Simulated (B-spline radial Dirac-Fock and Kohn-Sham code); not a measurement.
**Bh⁴⁺: photoemission with 800 eV photons**

System: Bh⁴⁺ in the configuration 1s2 2s2 2p6 3s2 3p6 3d10 4s2 4p6 4d10 4f14 5s2 5p6 5d10 5f14 6s2 6p6 6d3 (predicted ground configuration).

Method: independent-particle photoionisation in a Dirac-Hartree-Slater potential with a Latter tail, all multipoles, thresholds from Dirac-Fock ΔSCF. Computed with a B-spline atomic structure program. The asymmetry parameter β is from the dipole term alone. Kinetic energies are from the vacuum level. Open shells are spread statistically over j, without multiplet splitting.

```
subshell  electrons  binding (eV)  kinetic (eV)  σ (kb)      β
      5s          2         682.2         117.8    27.5  -0.14
   5p1/2          2         581.8         218.2    22.3   0.37
   5p3/2          4         430.0         370.0     108   0.05
   5d3/2          4         282.4         517.6    88.5  -0.25
   5d5/2          6         260.0         540.0     155   0.44
   5f5/2          6         87.98         712.0     204   0.58
   5f7/2          8         83.98         716.0     269   0.66
      6s          2         151.7         648.3    7.73   0.44
   6p1/2          2         116.1         683.9    4.66   0.02
   6p3/2          4         86.34         713.7    21.8   0.48
   6d3/2        1.2         48.01         752.0    3.69   0.11
   6d5/2        1.8         46.06         753.9    6.07   0.75
```

Branching ratios of the spin-orbit partners (statistical value in brackets): 5p 4.81 (2.00), 5d 1.75 (1.50), 5f 1.32 (1.33), 6p 4.69 (2.00), 6d 1.64 (1.50).
